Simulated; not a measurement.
Bh1.75+, 105.25 electrons, occupied as [Rn] 5f14 6d(up 2, down 2) 7s(up 0.75, down 0.5) (fractional occupations, a model configuration).

All-electron calculation, scalar-relativistic Kohn-Sham, SCAN, spin-polarised, spherical densities, finite nucleus; meta-GGA in the generalised Kohn-Sham scheme; Fermi nuclear charge, rms radius 5.97 fm (estimated from 0.836 A^(1/3) + 0.57 fm). Program: a radial shooting solver on a logarithmic mesh with Libxc functionals.

Energy parts (eV):
part                       energy
total                 -1128868.72
kinetic                1439904.39
electron-nucleus      -2958296.26
Hartree                 406553.46
exchange-correlation    -17030.32

Orbitals (lengths in bohr, moments of r in powers of bohr; <r^-3> diverges for s and p1/2):
orbital  occ.  eigenvalue (eV)       <r^4>  <r^-3>
1s up       1        -170046.5   8.310e-08       -
1s down     1        -170046.5   8.310e-08       -
2s up       1        -33910.24  0.00001043       -
2s down     1        -33910.23  0.00001043       -
2p up       3        -26279.24  0.00001161   93320
2p down     3        -26279.23  0.00001161   93320
3s up       1        -8995.307   0.0003682       -
3s down     1        -8995.306   0.0003682       -
3p up       3        -6939.023   0.0005118   24100
3p down     3        -6939.022   0.0005118   24100
3d up       5        -5561.487   0.0004086    2255
3d down     5        -5561.485   0.0004086    2255
4s up       1        -2517.605    0.006955       -
4s down     1        -2517.603    0.006955       -
4p up       3        -1849.597     0.01072    6848
4p down     3        -1849.595     0.01072    6848
4d up       5        -1322.320     0.01311   601.3
4d down     5        -1322.316     0.01311   601.3
4f up       7        -815.3907     0.01243   140.2
4f down     7        -815.3860     0.01243   140.2
5s up       1        -630.2793      0.1060       -
5s down     1        -630.2909      0.1060       -
5p up       3        -412.3994      0.1857    1862
5p down     3        -412.4099      0.1857    1862
5d up       5        -224.6822      0.3334   142.4
5d down     5        -224.6829      0.3334   142.4
5f up       7         -52.7964       1.191   21.66
5f down     7         -52.7881       1.188   21.67
6s up       1        -113.0148       2.226       -
6s down     1        -112.9969       2.221       -
6p up       3         -60.0723       5.993   308.9
6p down     3         -60.0195       5.935   309.6
6d up       2         -19.8286       33.42   12.25
6d down     2         -19.6458       32.98   12.39
7s up    0.75         -21.4518       77.54       -
7s down   0.5         -21.0083       78.29       -

The highest occupied level is 6d down at -19.646 eV. The density falls to 0.001 e/bohr^3 at r = 4.09 bohr.

Cost: the calculation behind this took 0.34 s of wall time on one thread (processor not recorded).
